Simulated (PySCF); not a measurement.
Choosing a molecule for a target property.

Species are written as SMILES; each is one conformer at its optimised geometry, gas phase, non-relativistic unless stated. Electronic properties by PySCF.

The conformers computed, where there is a choice (atom-mapped SMILES and torsion angles):
- `[CH2:1][NH:2][SiH2:3][NH:4][CH3:5]`: C1–N2–Si3–N4 -176°, N2–Si3–N4–C5 -175°
- `[CH3:1][S:2]/[C:3]([Cl:4])=[C:5]\[F:6]`: C1–S2–C3–Cl4 60°
- `[CH3:1][NH:2][SiH:3][NH:4][CH3:5]`: C1–N2–Si3–N4 180°, N2–Si3–N4–C5 -179°

Question: Wanted: isotropic g value above 2.005 (unrestricted B3LYP/pcH-1, mean-field spin–orbit) and smallest rotational constant below 1.26 GHz (GFN2-xTB), at GFN2-xTB geometries. Which candidate meets both?
A. `[CH+]=[C][C@@H]1CCS1(=O)=O` [radical]
B. `[H]/[C-]=[C]/C#Cc1ncno1` [radical]
C. `CN[SiH]NC` [radical]
D. `N([CH2])[SiH2]NC` [radical]
E. `C[C@@H]1C(=O)[CH]C(=O)[C@H]1F` [radical]
F. `CS/C(Cl)=[C]\F` [radical]

Answer: E. Computed values:
```csv
species,isotropic g value,smallest rotational constant
CN[SiH]NC [radical],2.00231,1.619 GHz
[H]/[C-]=[C]/C#Cc1ncno1 [radical],2.00270,0.654 GHz
N([CH2])[SiH2]NC [radical],2.00284,1.670 GHz
CS/C(Cl)=[C]\F [radical],2.00325,1.229 GHz
[CH+]=[C][C@@H]1CCS1(=O)=O [radical],2.00621,1.285 GHz
C[C@@H]1C(=O)[CH]C(=O)[C@H]1F [radical],2.00818,1.098 GHz
```

Run times: 6 timed runs behind this (inputs of 9 to 15 atoms) needed 31 s to 1.8 min of wall time each (median 57 s), on one thread of various AMD EPYC and Arm Neoverse processors. The hosts were shared with other jobs.
